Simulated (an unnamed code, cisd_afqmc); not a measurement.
System: H$_{2}$SO, charge 0, singlet. H2SO (SMILES OS).
wB97X-D3(BJ)/def2-SVP geometry:
```
O
H 1 0.9664
S 1 1.6751 2 107.08
H 3 1.3548 1 98.52 2 92.57
```
Charge 0, spin multiplicity 1.

Total energies in cc-pV(D+d)Z, 14 correlated electrons, 6 frozen orbitals. UHF or UKS for unpaired electrons; spin-orbit terms are left out. Cores are frozen in correlated methods. No relativity. The Monte Carlo rows (phaseless AFQMC, CISD trial, step 0.005/hartree) carry one-sigma bars that omit the constraint's bias. Outlying blocks are dropped, and bars are widened where a walk drifts. Over all cases where full CI ran beside it in this data, AFQMC minus full CI had a median of +0.1 mEh and passed +0.4 mEh in a tenth of the cases.

```json
[
 {"method": "HF", "program": "unnamed code", "energy (Eh)": "-473.52648", "minus AFQMC/CISD (mEh)": "360.5 ± 0.2"},
 {"method": "MP2", "program": "unnamed code", "energy (Eh)": "-473.85246", "minus AFQMC/CISD (mEh)": "34.5 ± 0.2"},
 {"method": "CCSD", "program": "unnamed code", "energy (Eh)": "-473.87702", "minus AFQMC/CISD (mEh)": "10.0 ± 0.2"},
 {"method": "CCSD(T)", "program": "unnamed code", "energy (Eh)": "-473.88537", "minus AFQMC/CISD (mEh)": "1.6 ± 0.2"},
 {"method": "AFQMC/CISD", "program": "cisd_afqmc", "energy (Eh)": "-473.8870 ± 0.0002", "minus AFQMC/CISD (mEh)": "0.0"}
]
```

The unnamed code is a program for electronic structure.
